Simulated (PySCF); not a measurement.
# Core-level binding energies of Cu(CO)(OMe)

Species: Cu(CO)(OMe), C2H3CuO2 (singlet state).
Geometry (PBE0-D3(BJ)/def2-SVP, Å), atoms numbered from 1 in this order:
```xyz
8
C2H3CuO2 angstrom
Cu     0.2360   -0.2080    1.2190
C     -0.2383   -0.7944    2.8352
O     -0.5815   -1.1792    3.8443
O      0.7052    0.3865   -0.3627
C      0.1306    0.4162   -1.6089
H     -0.9039    0.8254   -1.6188
H      0.0710   -0.5854   -2.0899
H      0.7191    1.0532   -2.3018
```

Level of theory: PySCF 2.14.0, delta-SCF UKS SCAN, pcX-2 on the ionised atom (unc-x2c-TZVPall on a metal), pcseg-1 elsewhere, spin-free X2C. These are vertical core ionisation energies against the vacuum level, from separate self-consistent calculations with and without the core hole.

Task: List the computed XPS lines with their assignment.

Result: 
```tsv
atom(s)	environment	level	binding energy (eV)	2p1/2 (eV)	count
Cu1	copper bonded to C and O	Cu 2p3/2	939.60	960.26	1
O4	oxygen bonded to C and Cu	O 1s	536.28	–	1
C5	carbon bonded to O and 3 H	C 1s	291.44	–	1
```

Task: Which effective nuclear charge Zeff reproduces each element's mean 1s value in the hydrogen-like formula E = 13.606 eV × Zeff²?

Result: C (Z = 6): mean 291.4 eV, Zeff = 4.63, Z − Zeff = 1.37; O (Z = 8): mean 536.3 eV, Zeff = 6.28, Z − Zeff = 1.72. Means run over the listed sites, weighted by atom count.

The list is incomplete; no value stands for C 1s of C2 or O 1s of O3 (hole states with ⟨S²⟩ of 1 or more are left out). Spin–orbit and ligand-field terms were added within each 2p shell after the spin-free SCF. 2p1/2 minus 2p3/2 (ligand field included): Cu 20.66 eV. Satellites of the metal's 2p lines aren't described. Isolated species at its PBE0-D3(BJ)/def2-SVP geometry, gas phase. Metal 2p energies of this one-determinant scheme are less reliable than its 1s energies.

Run time: the PySCF run behind this (8 atoms in its input) took 87 s (wall time) on one thread of Intel Xeon at 2.5 GHz, with a peak memory of 0.49 GiB. The host was shared with other jobs.
